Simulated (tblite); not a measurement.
Species: C₃H₁₂Ge₂Si₂.
Atom-mapped SMILES: `[CH2:1]=[C:2]1[CH2:3][SiH2:4][SiH2:5][Ge@H:6]1[GeH3:7]` (hydrogens: H8, H9 on C1; H10, H11 on C3; H12, H13 on Si4; H14, H15 on Si5; H16 on Ge6; H17, H18, H19 on Ge7)

Computed with GFN2-xTB (tblite), gas phase: L-BFGS steps from a force-field or distance-geometry start until the largest atomic force falls under 0.01 eV/Å.

Step 14: E = -538.7623 eV
```
atom  x, y, z in Å  |  force x, y, z in eV/Å
C1      0.2242    1.6485   -1.5965   -0.017   0.027   0.072
C2     -0.1873    1.1775   -0.4270   -0.015  -0.074  -0.004
C3     -1.6309    1.2094   -0.0248    0.064   0.006   0.012
Si4    -2.2780   -0.5965    0.0447   -0.102   0.010   0.034
Si5    -0.7063   -1.4287    1.5437    0.080   0.051   0.013
Ge6     0.9364    0.1518    0.8724   -0.033   0.053  -0.118
Ge7     2.7823   -0.8915   -0.2485   -0.013   0.018   0.003
H8      1.2588    1.5923   -1.9070   -0.030  -0.034   0.053
H9     -0.4513    2.1355   -2.2934    0.088  -0.056   0.083
H10    -2.2151    1.8588   -0.6851    0.075  -0.114   0.091
H11    -1.7008    1.6037    0.9971   -0.057   0.076  -0.123
H12    -2.2176   -1.1603   -1.3093    0.010  -0.018  -0.026
H13    -3.6858   -0.5888    0.4535   -0.042   0.030   0.021
H14    -0.2060   -2.7928    1.3368   -0.025  -0.004  -0.028
H15    -1.0305   -1.3496    2.9728   -0.034   0.019  -0.003
H16     1.4499    1.1876    1.8843    0.002  -0.052  -0.043
H17     2.2384   -1.9286   -1.1935    0.015  -0.003  -0.039
H18     3.6583   -1.7075    0.6625    0.024   0.030  -0.002
H19     3.7514   -0.1117   -1.0901    0.009   0.036   0.003
```

Step 15: E = -538.7657 eV
```
atom  x, y, z in Å  |  force x, y, z in eV/Å
C1      0.2240    1.6467   -1.5916   -0.005   0.037   0.035
C2     -0.1870    1.1744   -0.4235   -0.058  -0.040  -0.034
C3     -1.6304    1.2079   -0.0260    0.008   0.024   0.034
Si4    -2.2813   -0.5939    0.0443   -0.135  -0.047   0.089
Si5    -0.7051   -1.4269    1.5447    0.041   0.064  -0.015
Ge6     0.9372    0.1513    0.8685    0.025   0.020  -0.059
Ge7     2.7885   -0.8927   -0.2516   -0.079   0.042   0.010
H8      1.2574    1.5893   -1.8997    0.032  -0.033   0.030
H9     -0.4481    2.1341   -2.2902    0.061  -0.045   0.075
H10    -2.2179    1.8541   -0.6856    0.096  -0.096   0.047
H11    -1.7055    1.6086    0.9917   -0.044   0.067  -0.070
H12    -2.2208   -1.1578   -1.3094    0.010  -0.021  -0.029
H13    -3.6935   -0.5852    0.4516    0.023   0.031   0.005
H14    -0.2068   -2.7909    1.3409   -0.016  -0.025  -0.041
H15    -1.0298   -1.3534    2.9733   -0.036   0.033   0.010
H16     1.4514    1.1882    1.8814   -0.006  -0.064  -0.052
H17     2.2397   -1.9282   -1.1965    0.030   0.000  -0.033
H18     3.6623   -1.7054    0.6616    0.035   0.014   0.006
H19     3.7556   -0.1107   -1.0915    0.018   0.039  -0.007
```

Step 16: E = -538.7684 eV
```
atom  x, y, z in Å  |  force x, y, z in eV/Å
C1      0.2243    1.6459   -1.5869    0.022   0.028   0.006
C2     -0.1876    1.1710   -0.4212   -0.068  -0.014  -0.039
C3     -1.6296    1.2063   -0.0262   -0.046   0.001   0.047
Si4    -2.2859   -0.5927    0.0455   -0.105  -0.082   0.100
Si5    -0.7031   -1.4243    1.5453    0.006   0.052  -0.027
Ge6     0.9382    0.1514    0.8640    0.059  -0.015  -0.004
Ge7     2.7921   -0.8930   -0.2540   -0.097   0.048   0.006
H8      1.2568    1.5863   -1.8933    0.077  -0.031   0.014
H9     -0.4446    2.1323   -2.2864    0.020  -0.015   0.043
H10    -2.2184    1.8487   -0.6851    0.081  -0.056  -0.022
H11    -1.7100    1.6139    0.9863   -0.027   0.062   0.001
H12    -2.2229   -1.1563   -1.3099    0.004  -0.014  -0.007
H13    -3.6995   -0.5819    0.4506    0.040   0.031   0.001
H14    -0.2078   -2.7898    1.3431   -0.014  -0.023  -0.047
H15    -1.0301   -1.3556    2.9737   -0.032   0.042   0.009
H16     1.4524    1.1873    1.8781   -0.008  -0.064  -0.053
H17     2.2413   -1.9278   -1.1995    0.041   0.004  -0.027
H18     3.6659   -1.7034    0.6610    0.032   0.010   0.005
H19     3.7589   -0.1090   -1.0925    0.016   0.036  -0.008
```

Step 17: E = -538.7708 eV
```
atom  x, y, z in Å  |  force x, y, z in eV/Å
C1      0.2252    1.6455   -1.5826    0.046   0.008  -0.008
C2     -0.1891    1.1676   -0.4197   -0.049  -0.003  -0.024
C3     -1.6298    1.2043   -0.0256   -0.077  -0.034   0.047
Si4    -2.2916   -0.5931    0.0482   -0.035  -0.089   0.076
Si5    -0.7011   -1.4209    1.5452   -0.018   0.017  -0.019
Ge6     0.9404    0.1510    0.8598    0.050  -0.037   0.031
Ge7     2.7936   -0.8927   -0.2561   -0.069   0.040  -0.003
H8      1.2575    1.5830   -1.8873    0.092  -0.026   0.008
H9     -0.4413    2.1306   -2.2823   -0.014   0.018   0.003
H10    -2.2176    1.8430   -0.6853    0.048  -0.014  -0.088
H11    -1.7142    1.6200    0.9816   -0.012   0.053   0.062
H12    -2.2244   -1.1553   -1.3102   -0.005  -0.002   0.030
H13    -3.7044   -0.5783    0.4501    0.018   0.029   0.008
H14    -0.2092   -2.7890    1.3438   -0.018  -0.008  -0.048
H15    -1.0311   -1.3565    2.9739   -0.024   0.050  -0.001
H16     1.4531    1.1851    1.8742   -0.002  -0.054  -0.043
H17     2.2431   -1.9274   -1.2027    0.047   0.008  -0.021
H18     3.6693   -1.7011    0.6608    0.018   0.017  -0.007
H19     3.7618   -0.1065   -1.0933    0.003   0.028  -0.002
```

**Question.** Estimate the geometry and energy of step 18. (The exact step hangs on the optimiser's Hessian estimate; all steps are aligned on step 17, rigid shifts and turns removed.)

**Answer.** E = -538.7729 eV, largest force 0.127 eV/Å
```
atom  x, y, z in Å  |  force x, y, z in eV/Å
C1      0.2268    1.6451   -1.5788    0.052  -0.013  -0.010
C2     -0.1913    1.1643   -0.4188   -0.015  -0.006  -0.002
C3     -1.6313    1.2019   -0.0242   -0.074  -0.049   0.034
Si4    -2.2973   -0.5952    0.0520    0.041  -0.066   0.037
Si5    -0.6994   -1.4174    1.5447   -0.029  -0.027   0.001
Ge6     0.9435    0.1498    0.8565    0.004  -0.045   0.041
Ge7     2.7939   -0.8919   -0.2584   -0.015   0.023  -0.012
H8      1.2600    1.5795   -1.8817    0.076  -0.018   0.009
H9     -0.4386    2.1295   -2.2784   -0.025   0.041  -0.026
H10    -2.2161    1.8373   -0.6872    0.014   0.012  -0.126
H11    -1.7179    1.6264    0.9784   -0.002   0.035   0.089
H12    -2.2257   -1.1545   -1.3096   -0.014   0.006   0.064
H13    -3.7085   -0.5746    0.4501   -0.018   0.023   0.019
H14    -0.2111   -2.7881    1.3433   -0.023   0.010  -0.046
H15    -1.0326   -1.3560    2.9737   -0.016   0.054  -0.013
H16     1.4537    1.1819    1.8699    0.010  -0.037  -0.023
H17     2.2454   -1.9269   -1.2061    0.051   0.010  -0.017
H18     3.6726   -1.6985    0.6607   -0.003   0.029  -0.024
H19     3.7641   -0.1034   -1.0939   -0.014   0.018   0.008
```

The energy changes by -0.0021 eV. The first-order estimate −F·Δx gives -0.0030 eV and the mean of the old and new forces, exact on a quadratic surface, -0.0021 eV. The step makes an angle of 61° with the force vector and moves no atom by more than 0.008 Å.

What follows is the cost of the whole relaxation. Time: 2.1 s of wall time. Hardware: an Arm Neoverse N1 with one thread, on a shared host.
